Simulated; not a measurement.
Start from `BN(C)CN` and change one atom or group to get `BN(C)[SiH2][SiH3]`.

PBE0-D4/def2-TZVP geometries, multiplicity 1. Each molecule was computed in one conformer, which needn't be the lowest.

```tsv
property	`BN(C)CN`
LUMO energy (PBE0/def2-TZVPP) / eV	0.08
LUMO energy (ωB97M-V/def2-TZVPP) / eV	1.78
HOMO–LUMO gap (B3LYP/def2-TZVPP) / eV	7.02
size of the dipole moment (ωB97M-V/def2-TZVPP) / D	1.17
HOMO–LUMO gap (PBE/def2-TZVPP) / eV	5.13
HOMO energy (PBE0/def2-TZVPP) / eV	-7.44
```

Give the same properties after the change, and the shifts. (An estimate is asked.)

The program gave:
```json
{"property": "LUMO energy (PBE0/def2-TZVPP) / eV", "`BN(C)[SiH2][SiH3]`": "-0.19", "shift": "-0.27"}
{"property": "LUMO energy (ωB97M-V/def2-TZVPP) / eV", "`BN(C)[SiH2][SiH3]`": "1.59", "shift": "-0.19"}
{"property": "HOMO–LUMO gap (B3LYP/def2-TZVPP) / eV", "`BN(C)[SiH2][SiH3]`": "7.40", "shift": "0.38"}
{"property": "size of the dipole moment (ωB97M-V/def2-TZVPP) / D", "`BN(C)[SiH2][SiH3]`": "1.32", "shift": "0.15"}
{"property": "HOMO–LUMO gap (PBE/def2-TZVPP) / eV", "`BN(C)[SiH2][SiH3]`": "5.67", "shift": "0.54"}
{"property": "HOMO energy (PBE0/def2-TZVPP) / eV", "`BN(C)[SiH2][SiH3]`": "-8.04", "shift": "-0.60"}
```

With PBE0 the HOMO falls by 0.60 eV and the LUMO falls by 0.27 eV, so the gap widens by about 0.33 eV. PBE moves the HOMO by -0.87 eV and ωB97M-V by -0.51 eV. Dipoles are sizes alone; their direction can turn.

B3LYP here is the variant with VWN-RPA as its local correlation; programs differ in this.

Positive LUMOs are unbound, so they and the gaps depend on the basis.

Wall-clock times of runs on species here (14 to 15 atoms): PBE0-D4/def2-TZVPP single point (2 runs), 1.2 to 4.6 s each; wB97M-V/def2-TZVPP single point (2 runs), 4 to 18 s each; B97M-V/def2-TZVPP single point, 14 s; PBE0-D4/def2-TZVP relaxation (2 runs), 10 to 34 s each; PBE0-D4/def2-TZVP vibrational analysis, 4.5 min. They ran on 4 threads of AMD EPYC 9R45 or Arm Neoverse V1. The hosts were shared, so the times are rough. The program was a development build.
